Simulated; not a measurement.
Pu75+, 19 electrons, occupied as [Ar] 3d1. Method: scalar-relativistic Kohn-Sham, LDA (Slater exchange, VWN5 correlation), spin-polarised, spherical densities, finite nucleus; open shells are filled with parallel spins first (spin-orbit coupling, left out, can overturn this in heavy ions); Fermi nuclear charge, rms radius 5.8948 fm; computed with a radial shooting solver on a logarithmic mesh with Libxc functionals.

Unscreened Slater integrals over Kohn-Sham orbitals (hartree). They are taken over the spin-up orbitals.

integral     value
F0(3d,3d)   7.3190
F2(3d,3d)   3.7955
F4(3d,3d)   2.4586
F0(3d,3p)   6.8003
F2(3d,3p)   3.2553
G1(3d,3p)   3.4371
G3(3d,3p)   2.3153
F0(3d,3s)   6.8621
G2(3d,3s)   2.8196
F0(3d,2p)   9.2334
F2(3d,2p)   2.8350
G1(3d,2p)   2.6993
G3(3d,2p)   1.5545
F0(3p,3p)   6.5121
F2(3p,3p)   3.2337
F0(3p,3s)   6.5481
G1(3p,3s)   4.2583
F0(3p,2p)   8.6393
F2(3p,2p)   2.2337
G0(3p,2p)  0.90886
G2(3p,2p)   1.0043
F0(3s,3s)   6.6009
F0(3s,2p)   8.6088
G1(3s,2p)  0.92037
F0(2p,2p)   17.691
F2(2p,2p)   8.3028

Derived for the open shells (J is the average intra-shell exchange parameter used in DFT+U). 3d: Racah B = F2/49 - 5 F4/441 = 0.04958 hartree, C = 35 F4/441 = 0.1951 hartree, C/B = 3.94, F4/F2 = 0.648, J = (F2 + F4)/14 = 0.4467 hartree.

The run behind this took 0.13 s (wall time) on one thread (processor not recorded).
